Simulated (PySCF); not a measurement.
Species: ZrCp2Cl2, C10H10Cl2Zr (singlet state).
Bonds: Zr1–C2, Zr1–C3, Zr1–C4, Zr1–C5, Zr1–C6, Zr1–C12, Zr1–C13, Zr1–C14, Zr1–C15, Zr1–C16, Zr1–Cl22, Zr1–Cl23, C2–C3, C2–C6, C3–C4, C4–C5, C5–C6, C12–C13, C12–C16, C13–C14, C14–C15, C15–C16. Hydrogens: H7 on C2; H8 on C3; H9 on C4; H10 on C5; H11 on C6; H17 on C12; H18 on C13; H19 on C14; H20 on C15; H21 on C16.

Level of theory: PySCF 2.14.0, PBE0-D3(BJ)/def2-SVP geometry optimisation, gas phase, def2 core potentials past Kr.

Question: How far are the bound atoms from Zr1?

Answer: 12 atoms: Cl22 2.412 Å, Cl23 2.419 Å, C16 2.497 Å, C6 2.498 Å, C12 2.498 Å, C3 2.509 Å, C2 2.511 Å, C13 2.522 Å, C14 2.525 Å, C15 2.531 Å, C4 2.534 Å, C5 2.535 Å. The nearest atom not counted as bound is H11, at 3.16 Å (others tie with it).

Question: List the angles at Zr1, the widest 15.

Answer: 
```tsv
angle	degrees	distance of the outer atoms (Å)
C4–Zr1–C14	168.3	5.03
C5–Zr1–C15	161.6	5.00
C5–Zr1–C14	159.3	4.98
C4–Zr1–C13	157.8	4.96
C3–Zr1–C14	142.1	4.76
C4–Zr1–C15	138.3	4.73
C3–Zr1–C13	136.8	4.68
C6–Zr1–C14	135.7	4.65
C16–Zr1–Cl23	134.2	4.53
C6–Zr1–Cl22	133.9	4.52
C12–Zr1–Cl22	132.8	4.50
C6–Zr1–C15	132.6	4.61
C3–Zr1–Cl23	131.5	4.49
C4–Zr1–C12	131.1	4.58
C5–Zr1–C16	130.4	4.57
```

Question: Describe the arrangement about Zr1 in numbers.

Answer: Angles from 32.2° to 168.3°. Some of the bound atoms are bonded to each other. The Zr–C distances aren't all alike: 2.497 to 2.535 Å.

Question: What are the other bond lengths?

Answer: C2–C3 and 4 like bonds 1.411 Å; C2–C6 and 4 like bonds 1.420 Å. (A selection.)

Question: Give some angles away from the centre.

Answer: Zr1–C2–C3 73.6°, C3–C2–C6 108.0°, Zr1–C3–C4 74.6°, Zr1–C5–C6 72.2°.

Question: What are the rotational constants (commonest isotopes, rigid rotor)?

Answer: A = 692.6, B = 569.5, C = 549.1 MHz: an asymmetric top.

Point group: near Cs, missed by 0.40 Å at most; the miss may be what the optimiser left on a soft mode. Charge 0, singlet. No PBE0-D3(BJ)/def2-SVP frequencies stand behind this structure, so it isn't proved a minimum.

Run time: the PBE0-D3(BJ)/def2-SVP geometry optimisation behind this (23 atoms in its input) took 15 min on one thread of Intel Xeon Platinum 8488C, with a peak memory of 1.8 GiB. The host was shared, so the time is rough.
